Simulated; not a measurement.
Gas-phase electronic energies from the program, PBE0-D4/def2-TZVP geometries. CCSD(T)/CBS adds triple-zeta CCSD(T) − MP2 to the extrapolated MP2 energy (def2 sets, frozen cores). Functionals use def2-TZVPP. For Se outer-core shells are correlated without core-valence functions, which leaves a few kJ/mol of doubt a bond. Scalar relativity is left out up to krypton. Each species was taken in one conformer, which may not be the lowest.

`CSC#C[SeH]` + `C1[SiH2]S1` → `[SeH][SiH]1CS1` + `C#CSC`  (formal exchange of groups at the Se–C bond)

(1) Is it downhill or uphill in electronic energy at CCSD(T)/CBS, and by how much? (Estimate.)

(2) What do these levels give: ωB97M-V, B2PLYP, r2SCAN, HF/def2-QZVPP, SCS-MP2/def2-QZVPP, CCSD/CBS(def2)? (Best estimate.)

Largest T1 diagnostic among the species: 0.012.

Answers

(1) Computed: Downhill: ΔE = -104.3 kJ/mol.

(2) The calculation gave: ωB97M-V -100.2, B2PLYP -93.2, r2SCAN -94.5, HF/def2-QZVPP -99.7, SCS-MP2/def2-QZVPP -98.9, CCSD/CBS(def2) -105.4 kJ/mol.

From PBE to PBE0 (25 % exact exchange), in def2-TZVPP and without D4, ΔE moves by −5.6 kJ/mol. The D4 term adds −4.2 kJ/mol with B3LYP and −2.2 kJ/mol with PBE0; it sums over pairs of atoms, weighted by their polarisabilities, and B3LYP, whose exchange is more repulsive, gets the larger term.

B3LYP here is the variant with VWN-RPA as its local correlation; programs differ in this.

Wall-clock times of runs on species here (7 to 9 atoms): PBE0-D4/def2-TZVPP single point (4 runs), 2.4 to 3.5 s each; wB97M-V/def2-TZVPP single point (4 runs), 10 to 13 s each; PBE0-D4/def2-TZVP relaxation (4 runs), 17 to 37 s each; PBE0-D4/def2-TZVP vibrational analysis (3 runs), 93 s to 2.4 min each. They ran on 2 to 4 threads of AMD EPYC 7R43 or Arm Neoverse V1 (where recorded). Some hosts were shared with other jobs. The program was a development build.
